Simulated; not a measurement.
Reaction (formal exchange of groups at the Sn–B bond): `[BH2][SnH]([OH])[OH]` + CH₄ → `[CH3][SnH]([OH])[OH]` + BH₃

Program: an electronic-structure code. Geometries: PBE0-D4/def2-TZVP. ΔE: electronic, gas phase. CBS: MP2 limit from def2 TZ/QZ plus the TZ coupled-cluster correction, frozen cores. This one scheme is used for every species. DFT in def2-TZVPP. B3LYP here is the variant with VWN-RPA as its local correlation; programs differ in this. def2 core potentials past Kr. For Sn outer-core shells are correlated without core-valence functions, which leaves a few kJ/mol of doubt a bond. One conformer a species, not always the lowest.

| level | ΔE (kcal/mol) | difference from CCSD(T)/CBS |
| --- | --- | --- |
| r2SCAN-D4 | 2.0 | 1.4 |
| PBE0-D4 | 2.3 | 1.7 |
| ωB97X-V | 1.2 | 0.6 |
| B2PLYP | 1.2 | 0.6 |
| PBE | 3.2 | 2.6 |
| r2SCAN | 2.1 | 1.5 |
| PBE0 | 2.5 | 1.9 |
| B3LYP | 2.2 | 1.6 |
| HF/def2-TZVPP | 0.7 | 0.1 |
| SCS-MP2/def2-TZVPP | -0.2 | -0.8 |
| CCSD/def2-TZVPP | 0.7 | 0.1 |
| HF/def2-QZVPP | 0.6 | 0.0 |
| MP2/def2-QZVPP | -0.4 | -1.0 |
| SCS-MP2/def2-QZVPP | -0.2 | -0.8 |
| HF/CBS(def2) | 0.6 | 0.0 |
| CCSD/CBS(def2) | 0.7 | 0.1 |
| CCSD(T)/CBS | 0.6 | 0 |

Largest T1 diagnostic among the species: 0.014.

From PBE to PBE0 (25 % exact exchange), in def2-TZVPP and without D4, ΔE moves by −0.7 kcal/mol.

CCSD(T)/CBS has its own doubt, a few kJ/mol and more with outer-core shells, so smaller differences from it don't rank the levels.

Wall-clock times of runs on species here (4 to 10 atoms): PBE0-D4/def2-TZVPP single point (4 runs), 0.25 to 2.2 s each; PBE0-D4/def2-TZVP vibrational analysis (3 runs), 1.7 s to 1.7 min each; PBE0-D4/def2-TZVP relaxation (4 runs), 0.85 to 83 s each; CCSD(T)/def2-TZVPP single point (4 runs), 0.55 s to 2.4 min each. They ran on 2 to 4 threads of Arm Neoverse V1 (where recorded). Some hosts were shared with other jobs. The program was a development build.
